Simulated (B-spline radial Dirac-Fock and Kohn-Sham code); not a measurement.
# The M5-N67N67 Auger spectrum of At¹⁶⁺

System: astatine as At¹⁶⁺ in the configuration [Xe] 4f14 5d1.

Model: ΔSCF Dirac-Fock with Breit, self-energy and vacuum polarisation, finite nucleus, configuration average. Program: a radial atomic solver. The two-hole levels come from diagonalising the Coulomb interaction among the jj configurations; intensities are independent-particle Coulomb rates. Kinetic energies are from the vacuum level. Electron correlation is not included. Open outer shells are spectators and are not coupled to the holes.

```
kinetic energy (eV)  J  leading jj holes (weight)  leading LS term (weight)
             1987.6  0                N6N6 (0.86)                ¹S0 (0.79)
             1998.3  2                N6N6 (0.83)                ¹D2 (0.49)
             2001.4  1                N6N7 (1.00)                ³P1 (1.00)
             2002.6  6                N6N7 (0.95)                ¹I6 (0.97)
             2003.0  4                N6N6 (0.98)                ³H4 (0.60)
             2003.8  0                N7N7 (0.86)                ³P0 (0.79)
             2004.3  2                N6N7 (0.73)                ³P2 (0.55)
             2008.4  3                N6N7 (1.00)                ³F3 (1.00)
             2008.8  4                N6N7 (0.98)                ³H4 (0.35)
             2010.3  5                N6N7 (1.00)                ³H5 (1.00)
             2010.7  2                N7N7 (0.88)                ¹D2 (0.48)
             2014.9  4                N7N7 (1.00)                ³F4 (0.60)
             2016.3  6                N7N7 (0.95)                ³H6 (0.97)
```

The intensity is shared as follows: 2002.6 eV 44.3 %, 2016.3 eV 20.3 %, 2014.9 eV 9.3 %, 2010.3 eV 9.2 %, 2008.8 eV 6.6 %, 2010.7 eV 3.7 %, 2008.4 eV 2.7 %, 2004.3 eV 1.1 %, 1998.3 eV 1.1 %, 2003.0 eV 0.6 %, 2003.8 eV 0.4 %, 1987.6 eV 0.3 %, 2001.4 eV 0.3 %.

The strongest line, by its leading LS label ¹I6, lies at 2002.6 eV. The mean weight of the leading component is 0.92 in jj and 0.74 in LS coupling, so jj labels describe these levels better.

Values without a named source are computed, but for edge energies of neutral atoms, which are taken from tables.
